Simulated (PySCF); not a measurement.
PySCF job for Al(H)2(Me)(OH2) (CH7AlO), SMILES O.[CH3][AlH2] (of its parts, which are bonded in the computed structure), neutral, multiplicity 1, B3LYP/pcSseg-1. The structure is a stationary point at B3LYP-D3(BJ)/def2-SVP.

```python
import numpy as np
from pyscf import gto, scf, dft
from pyscf.prop.nmr import rks as nmr

mol = gto.M(
    atom='''
    Al    0.66071736    0.09057922   -0.00000000
    H     1.40015370   -0.30895819    1.36839229
    H     1.40015370   -0.30895819   -1.36839228
    C    -0.54276633    1.64935791    0.00000000
    H    -1.19409418    1.68007758    0.89107797
    H     0.03717135    2.59027543   -0.00000001
    H    -1.19409416    1.68007757   -0.89107797
    O    -0.60291439   -1.52774868   -0.00000000
    H    -0.47935149   -2.09210105    0.77882596
    H    -0.47935149   -2.09210104   -0.77882595
    ''',
    basis='pcSseg-1',
    charge=0,
    spin=0,
    max_memory=1600,
    verbose=3,
)
mf = dft.RKS(mol, xc='b3lyp')
mf.grids.level = 3
mf.conv_tol = 1e-10
mf.max_cycle = 100
mf.kernel()
n = nmr.NMR(mf)
n.verbose = 2
n.max_cycle_cphf = 60
sigma = n.kernel()
print('atom   isotropic/ppm   span/ppm')
for i, s in enumerate(sigma):
    w = np.linalg.eigvalsh((s + s.T) / 2)
    print(f'{mol.atom_symbol(i):2s}{i + 1:3d} {w.mean():14.3f} {w[2] - w[0]:11.3f}')
```

Log of the run:

```
converged SCF energy = -359.99102632395
atom   isotropic/ppm   span/ppm
Al  1        375.721      79.975
H   2         27.104       7.141
H   3         27.104       7.141
C   4        189.155      18.025
H   5         31.743       9.951
H   6         32.041      10.668
H   7         31.743       9.951
O   8        305.301      67.973
H   9         28.537      20.411
H  10         28.537      20.411
```

The calculation finished and met its thresholds.
